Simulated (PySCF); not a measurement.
Match the calculated data to a structure.

All candidates are C6H6OP2.

| technique | computed result |
| --- | --- |
| 13C NMR | chemical shifts (computed TMS as zero) by class: 196.1 (1 C), 183.2 (1 C), 175.3 (1 C), 170.4 (1 C), 166.1 (1 C), 30.7 (1 C) ppm [GIAO PBE0/pcSseg-1] |
| Triplet | lowest triplet excitation (Tamm–Dancoff): 2.48 eV [TDA B3LYP/def2-SVPD] |
| 1H NMR | chemical shifts (computed TMS as zero) by class: 10.64 (1 H), 10.32 (1 H), 9.78 (1 H), 3.21 (3 H) ppm [GIAO PBE0/pcSseg-1] |
| Rotational structure | rotational constants A, B, C: 1.833, 0.974, 0.638 GHz [GFN2-xTB] |
| Dipole | 4.10 D [B3LYP/def2-SVPD] |
| UV, first state | lowest singlet excitation: 3.21 eV (386 nm, f = 0.000) [TDDFT B3LYP/def2-SVPD] |
| NMR, other nuclei | isotropic shieldings of nuclei other than C and H, by class: -332 (1 O), 27 (1 P), 57 (1 P) ppm [GIAO PBE0/pcSseg-1] |

The electronic properties come from PySCF, for the isolated species, density fitting. Levels stand in brackets. The structure is a single GFN2-xTB conformer in the gas phase; no vibrational or solvent corrections. NMR classes are plain means over equivalent atoms (diastereotopic ones count apart unless rotation or inversion swaps them), as if these changed places fast.

**Question.** Which candidate is it?
A. `Cc1cpc(C=O)pc1`
B. `Cc1cpcc(C=O)p1`
C. `CC(=O)c1ccpcp1`

**Answer.** B. It is `Cc1cpcc(C=O)p1`. Numbering: `[CH3:1][c:2]1[cH:3][p:4][cH:5][c:6]([CH:7]=[O:8])[p:9]1`. 6 carbons fall into 6 classes; from least to most shielded: aldehyde carbon [C7] (196.1 ppm), substituted aromatic carbon [C2] (183.2 ppm), substituted aromatic carbon [C6] (175.3 ppm), aromatic CH carbon [C3] (170.4 ppm), aromatic CH carbon [C5] (166.1 ppm), benzylic-type carbon [C1] (30.7 ppm). Hydrogen classes from least to most shielded: 1 H on an aromatic CH carbon, C5 (10.64 ppm), 1 H on an aldehyde carbon, C7 (10.32 ppm), 1 H on an aromatic CH carbon, C3 (9.78 ppm), 3 H on a benzylic-type carbon, C1 (3.21 ppm). The other shieldings belong to: -332 ppm, aldehyde oxygen [O8]; 27 ppm, phosphorus bonded to 2 C [P9]; 57 ppm, phosphorus bonded to 2 C [P4]. S1 is mainly HOMO−1→LUMO (weight 0.86); the largest Löwdin shares of the orbital it empties are 0.53 on the aldehyde oxygen, 0.14 on the aldehyde carbon, 0.09 on a substituted aromatic carbon and 0.08 on a phosphorus bonded to 2 C, of the orbital it fills 0.26 on a phosphorus bonded to 2 C, 0.15 on a phosphorus bonded to 2 C, 0.13 on an aromatic CH carbon and 0.13 on a substituted aromatic carbon. The optimised geometry has point group Cs and is an asymmetric top.

The others, at the same levels:
- `CC(=O)c1ccpcp1` fails: its computed 13C shifts are 203.7 (1 C), 200.9 (1 C), 170.7 (1 C), 161.7 (1 C), 138.4 (1 C), 26.6 (1 C) ppm, 1H shifts are 11.25 (1 H), 9.40 (1 H), 8.64 (1 H), 2.71 (3 H) ppm and rotational constant A is 2.517 GHz (against 1.833 GHz).
- `Cc1cpc(C=O)pc1` fails: it has 5 carbon classes against 6; its computed 13C shifts are 203.5 (1 C), 197.1 (1 C), 165.1 (2 C), 149.5 (1 C), 31.3 (1 C) ppm, 1H shifts are 10.52 (1 H), 9.37 (2 H), 2.82 (3 H) ppm and rotational constant A is 2.351 GHz (against 1.833 GHz).

Each candidate is one conformer, not necessarily the lowest. Dipoles, sizes and rotational constants follow the conformer. The torsions of the flexible species, by atom-mapped SMILES:
- `[CH3:1][c:2]1[cH:3][p:4][cH:5][c:6]([CH:7]=[O:8])[p:9]1`: C5–C6–C7–O8 0°
- `[CH3:1][C:2](=[O:3])[c:4]1[cH:5][cH:6][p:7][cH:8][p:9]1`: C1–C2–C4–C5 1°
- `[CH3:1][c:2]1[cH:3][p:4][c:5]([CH:6]=[O:7])[p:8][cH:9]1`: P4–C5–C6–O7 1°

Timing: 6 timed runs behind this (inputs of 15 atoms) took 38 s to 2 min of wall time each (median 60 s), on one thread of Arm Neoverse V1 or Arm Neoverse V2 (where recorded). Among them: PBE0/pcSseg-1 NMR shielding (3 runs), 38 s to 2 min each; TDDFT B3LYP/def2-SVPD, 47 s; TDDFT PBE0/def2-SVPD, 76 s. The times give a sense of scale, and aren't a controlled comparison. Some hosts were shared, so the times are rough.
